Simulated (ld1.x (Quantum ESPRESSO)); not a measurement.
## Pseudopotential generation for beryllium: PAW, LDA (PZ), scalar-relativistic.

ld1.x (Quantum ESPRESSO) 7.5 was run on this input:

```
&input
   title='Be', zed=4., rel=1, dft='PZ', iswitch=3,
   config='[He] 2s1.5 2p0 3d-2',
   nld=3, rlderiv=3.00, eminld=-10.0, emaxld=5.0, deld=0.04
 /
 &inputp
   pseudotype=3, lpaw=.true., tm=.true., lloc=-2, rcloc=1.35,
   nlcc=.false.,
   which_augfun='PSQ', rmatch_augfun=0.60,
   file_pseudopw='Be.UPF', file_wfcaegen='ae.wfc', file_wfcncgen='nc.wfc', file_beta='beta', file_chi='chi', file_wfcusgen='us.wfc'
 /
6
1S  1  0   2.00   0.00  0.65  0.80  0.0
2S  2  0   1.50   0.00  0.65  0.80  0.0
2P  2  1   0.00   0.00  2.10  2.70  0.0
2P  2  1   0.00   0.35  2.10  2.70  0.0
3D  3  2  -2.00   0.30  2.45  2.75  0.0
3D  3  2  -2.00   2.05  2.45  2.75  0.0
 &test
   configts(1)='1s2 2s1.5 2p0'
 /
```

Command:

```bash
ld1.x < Be.in > Be.out
```

Resulting log (shortened: banner, matrices, multipoles, cross overlaps and the repeated all-electron block are left out):

```
Program LD1 v.7.5
     --------------------------- All-electron run ----------------------------

     Be
     scalar relativistic calculation

     atomic number is  4.00
     dft =PZ   lsd =0 sic =0 latt =0  beta=0.20 tr2=1.0E-14
     Exchange-correlation= PZ
                           (   1   1   0   0   0   0   0)
     mesh =1041 r(mesh) = 100.85720 a.u. xmin = -7.00 dx = 0.01250
     1 Ry =  13.60569312 eV, c = 137.03599908

     n l     nl                  e(Ry)          e(Ha)          e(eV)
     1 0     1S 1( 2.00)        -8.1044        -4.0522      -110.2655
     2 0     2S 1( 1.50)        -0.6957        -0.3479        -9.4658
     2 1     2P 1( 0.00)        -0.4218        -0.2109        -5.7389

     final scf error:  7.9E-16 reached in  14 iterations

     Etot =     -28.622251 Ry,     -14.311126 Ha,    -389.425569 eV

     Ekin =      28.377607 Ry,      14.188803 Ha,     386.097010 eV
     Encl =     -65.074319 Ry,     -32.537159 Ha,    -885.381208 eV
     Eh   =      12.890186 Ry,       6.445093 Ha,     175.379912 eV
     Exc  =      -4.815725 Ry,      -2.407863 Ha,     -65.521283 eV

     normalization and overlap integrals

     s(1S/1S) =  1.000000  <r> =   0.4245  <r2> =    0.2458  r(max) =   0.2695
     s(2S/2S) =  1.000000  <r> =   2.4404  <r2> =    7.0730  r(max) =   1.9664
     s(2P/2P) =  1.000000  <r> =   2.6791  <r2> =    8.8879  r(max) =   2.0415

     ------------------------ End of All-electron run ------------------------

     --------------------- Generating PAW atomic setup --------------------

      Generating local potential from pseudized AE potential:
      Matching radius rcloc =   1.3500
      Enforcing V''(0)=0 (lloc=-2)

      Local pseudo, rcloc= 1.335 Estimated cut-off energy=    16.59 Ry

      Computing core charge for PAW:
      Integrated core pseudo-charge :   0.00
      Wfc-us  1S rcutus= 0.810  Estimated cut-off energy=    77.70 Ry
      Wfc-us  2S rcutus= 0.810  Estimated cut-off energy=   167.51 Ry
      Wfc-us  2P rcutus= 2.688  Estimated cut-off energy=    10.66 Ry
      Wfc-us  2P rcutus= 2.688  Estimated cut-off energy=    16.30 Ry
      Wfc-us  3D rcutus= 2.756  Estimated cut-off energy=    14.02 Ry
      Wfc-us  3D rcutus= 2.756  Estimated cut-off energy=    18.39 Ry

     Required augmentation: PSQ   radius:    0.600000

     Q pseudized with Bessel functions
     Expected ecutrho=     998.5244 due to l1=  0   l2=  2

     Estimated PAW energy =  -28.622251 Ryd

     ------------------- End of pseudopotential generation -------------------

     Computing logarithmic derivative in   2.98911

       Warning: n=1, l=0 expected 0 nodes, found 1
       Setting wfc to zero for this iteration
       (This warning will only be printed once per wavefunction)

     Computing logarithmic derivative in   2.98911
     Computing the partial wave expansion
     R is outside the sphere for l=    0 j= 0.00
     R is outside the sphere for l=    0 j= 0.00
     R is outside the sphere for l=    1 j= 0.00
     R is outside the sphere for l=    1 j= 0.00
     R is outside the sphere for l=    2 j= 0.00
     R is outside the sphere for l=    2 j= 0.00

     ---------------------- Testing the pseudopotential ----------------------

     Be
     scalar relativistic calculation

     atomic number is  4.00   valence charge is  4.00
     dft = SLA  PZ   NOGX NOGC   lsd =0 sic =0 latt =0  beta=0.20 tr2=1.0E-14
     mesh =1041 r(mesh) = 100.85720 xmin = -7.00 dx = 0.01250

     n l     nl             e AE (Ry)        e PS (Ry)    De AE-PS (Ry)
     1 0     1S   1( 2.00)       -8.10437       -8.10429       -0.00008
     2 0     2S   1( 1.50)       -0.69572       -0.69572       -0.00001
     2 1     2P   1( 0.00)       -0.42180       -0.42180       -0.00000

     eps = 2.7E-15  iter =  4

     Etot =     -28.622251 Ry,     -14.311126 Ha,    -389.425569 eV
     Etotps =   -28.622248 Ry,     -14.311124 Ha,    -389.425523 eV

     Ekin =      28.378264 Ry,      14.189132 Ha,     386.105946 eV
     Encl =     -65.075086 Ry,     -32.537543 Ha,    -885.391654 eV
     Ehrt =      12.890361 Ry,       6.445181 Ha,     175.382299 eV
     Ecxc =      -4.815787 Ry,      -2.407893 Ha,     -65.522114 eV

     ---------------------- End of pseudopotential test ----------------------
```

Generation and configuration tests took about 0.82 s on one core of a shared server CPU.

Transferability test of the new file with ld1.x, input:

```
&input
   title='Be', zed=4., rel=1, dft='PZ', iswitch=2,
   config='[He] 2s1.5 2p0 3d-2'
 /
 &test
   file_pseudo='Be.UPF', nconf=10,
   configts(1)='1s2 2s1.5 2p0',
   configts(2)='1s2 2s2 2p0',
   configts(3)='1s2 2s1 2p0',
   configts(4)='1s2 2s0 2p0',
   configts(5)='1s1 2s2 2p0',
   configts(6)='1s2 2s0 2p1',
   configts(7)='1s2 2s0 2p2',
   configts(8)='1s2 2s1 2p1',
   configts(9)='1s2 2s1.5 2p0', lsdts(9)=1,
   configts(10)='1s2 2s1 2p0', lsdts(10)=1
 /
```

```bash
ld1.x < Be.test.in > Be.test.out
```

Pseudopotential blocks of its output, shortened (energy terms left out; the distinct warnings before each block abridged to one line each):

```
     Warning: n=1, l=0 expected 0 nodes, found 1
     ---------------------- Testing the pseudopotential ----------------------

     n l     nl             e AE (Ry)        e PS (Ry)    De AE-PS (Ry)
     1 0     1S   1( 2.00)       -8.10437       -8.10429       -0.00008
     2 0     2S   1( 1.50)       -0.69572       -0.69572       -0.00001
     2 1     2P   1( 0.00)       -0.42180       -0.42180       -0.00000

     eps = 2.7E-15  iter =  4

     Etot =     -28.622251 Ry,     -14.311126 Ha,    -389.425569 eV
     Etotps =   -28.622248 Ry,     -14.311124 Ha,    -389.425523 eV

     ---------------------- End of pseudopotential test ----------------------

          ---------------------- Testing the pseudopotential ----------------------

     n l     nl             e AE (Ry)        e PS (Ry)    De AE-PS (Ry)
     1 0     1S   1( 2.00)       -7.71247       -7.71226       -0.00021
     2 0     2S   1( 2.00)       -0.41206       -0.41205       -0.00001
     2 1     2P   1( 0.00)       -0.15470       -0.15470       -0.00000

     eps = 1.8E-16  iter =  6

     Etot =     -28.897989 Ry,     -14.448994 Ha,    -393.177164 eV
     Etotps =   -28.897983 Ry,     -14.448992 Ha,    -393.177095 eV
     dEtot_ae =      -0.275737 Ry
     dEtot_ps =      -0.275735 Ry,   Delta E=      -0.000002 Ry

     ---------------------- End of pseudopotential test ----------------------

          ---------------------- Testing the pseudopotential ----------------------

     n l     nl             e AE (Ry)        e PS (Ry)    De AE-PS (Ry)
     1 0     1S   1( 2.00)       -8.55616       -8.55627        0.00011
     2 0     2S   1( 1.00)       -1.00307       -1.00307        0.00000
     2 1     2P   1( 0.00)       -0.72203       -0.72203       -0.00001

     eps = 7.0E-15  iter =  6

     Etot =     -28.198300 Ry,     -14.099150 Ha,    -383.657415 eV
     Etotps =   -28.198294 Ry,     -14.099147 Ha,    -383.657329 eV
     dEtot_ae =       0.423952 Ry
     dEtot_ps =       0.423954 Ry,   Delta E=      -0.000003 Ry

     ---------------------- End of pseudopotential test ----------------------

          ---------------------- Testing the pseudopotential ----------------------

     n l     nl             e AE (Ry)        e PS (Ry)    De AE-PS (Ry)
     1 0     1S   1( 2.00)       -9.61319       -9.61360        0.00041
     2 0     2S   1( 0.00)       -1.49557       -1.49552       -0.00005
     2 1     2P   1( 0.00)       -1.24185       -1.24145       -0.00039

     eps = 2.0E-15  iter =  5

     Etot =     -26.891599 Ry,     -13.445800 Ha,    -365.878846 eV
     Etotps =   -26.891586 Ry,     -13.445793 Ha,    -365.878669 eV
     dEtot_ae =       1.730652 Ry
     dEtot_ps =       1.730662 Ry,   Delta E=      -0.000010 Ry

     ---------------------- End of pseudopotential test ----------------------
```

The test run then stopped with an error in new_paw_hamiltonian: “negative rho”.
